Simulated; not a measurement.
Calculated with an electronic-structure code (gas phase, PBE0-D4/def2-TZVP geometries, no zero-point term in ΔE). CCSD(T)/CBS adds triple-zeta CCSD(T) − MP2 to the extrapolated MP2 energy (def2 sets, frozen cores). This one scheme is used for every species. DFT in def2-TZVPP. For Ga outer-core shells are correlated without core-valence functions, which leaves a few kJ/mol of doubt a bond. Scalar relativity is left out up to krypton. Each species was taken in one conformer, which may not be the lowest.

`C[B](N)[GaH2]` + NH₃ → `CB(N)N` + `[GaH3]`  (cleavage of the B–Ga bond)

| level | ΔE (kJ/mol) |
| --- | --- |
| r2SCANh-D4 | -108.3 |
| revPBE | -92.7 |
| PBE0 | -103.5 |
| MP2/def2-SVP | -119.7 |

What does CCSD(T)/CBS give? (Estimate.)

Computed: -98.7 kJ/mol. The listed levels differ from it by -9.6, 6.0, -4.8, -21.0 kJ/mol.

Largest T1 diagnostic among the species: 0.013.

At CCSD(T), def2-SVP lies −15.9 kJ/mol from the extrapolated value and def2-TZVPP −2.6 kJ/mol. From PBE to PBE0 (25 % exact exchange), in def2-TZVPP and without D4, ΔE moves by −7.4 kJ/mol. In def2-TZVPP, CCSD(T) changes the Hartree–Fock value by +25.8 kJ/mol (the triples alone add +3.5 kJ/mol) and MP2 changes it by +22.3 kJ/mol.

CCSD(T)/CBS has its own doubt, a few kJ/mol and more with outer-core shells, so smaller differences from it don't rank the levels.

Wall times of runs on species here (4 to 11 atoms): PBE0-D4/def2-TZVPP single point (4 runs), 0.46 to 5.5 s each; PBE0-D4/def2-TZVP vibrational analysis (4 runs), 7.5 s to 5.3 min each. They ran on 2 threads of AMD EPYC 7R13 or Intel Xeon Platinum 8259CL (where recorded). Some hosts were shared, and the program was a development build.
